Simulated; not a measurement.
Input:

```yaml
crystal:
  periodic: [false, false, false]
  atoms:
    - { symbol: Ge, position_ang: [0.022964, 0.0, -0.918717] }
    - { symbol: F, position_ang: [1.349277, 0.0, 1.633277] }
    - { symbol: H, position_ang: [2.002571, 0.0, 1.003683] }
    - { symbol: Cl, position_ang: [-1.345006, 1.68253, -0.616672] }
    - { symbol: Cl, position_ang: [-1.345006, -1.68253, -0.616672] }
basis:
  gaussian: { orbitals: def2-SVP }
hamiltonian:
  xc: hf
relax:
  f_tol: 0.03
  max_steps: 50
```

Command:

```bash
$ dft run input.yaml --threads 1 --pin off --max-ram 2048MiB --backend cpu --events-out ev --progress --plain --runs-dir out
```

Hardware: 1 thread of Arm Neoverse N1, with other jobs on the host.

Roughly how long does this run take, and how much memory?

2.1 min, with a peak of 0.17 GiB, for 39 ionic steps.
